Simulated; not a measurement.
Results of a calculation; reference values are marked as such.
Question: The mean radii <r> (bohr) of the occupied orbitals of an atom or ion are listed with their occupations. Code: a radial shooting solver on a logarithmic mesh with Libxc functionals. Model: Dirac Kohn-Sham, AM05, spin-unpolarised, spherical densities, finite nucleus; Fermi nuclear charge, rms radius of each element as measured or else 0.836 A^(1/3) + 0.57 fm.

orbital  occ.      <r>
1s1/2       2  0.01144
2s1/2       2  0.04707
2p1/2       2  0.03734
2p3/2       4  0.04919
3s1/2       2   0.1234
3p1/2       2   0.1150
3p3/2       4   0.1361
3d3/2       4   0.1165
3d5/2       6   0.1225
4s1/2       2   0.2657
4p1/2       2   0.2621
4p3/2       4   0.3020
4d3/2       4   0.2948
4d5/2       6   0.3060
4f5/2       6   0.2873
4f7/2       8   0.2926
5s1/2       2   0.5358
5p1/2       2   0.5496
5p3/2       4   0.6330
5d3/2       4   0.6868
5d5/2       6   0.7149
6s1/2       2    1.175
6p1/2       2    1.298
6p3/2       4    1.571
5f5/2       6   0.9726
5f7/2       8    1.006
7s1/2       1    2.986

Name the element and its charge. Open shells, if any, are shared by 2j + 1.

Answer: Z = 103, lawrencium, charge +2: Lr2+ in [Rn] 5f14 7s1. The 1s radius gives Z: for a bare nucleus <r> = (2 gamma + 1)/(2Z) with gamma = sqrt(1 - (Z/c)^2), 0.01126 bohr for Z = 103, and screening makes it slightly larger (0.01144 here). The occupations add up to 101, and the charge is Z minus that.

The calculation behind this took 0.28 s (wall time) on one thread (processor not recorded).
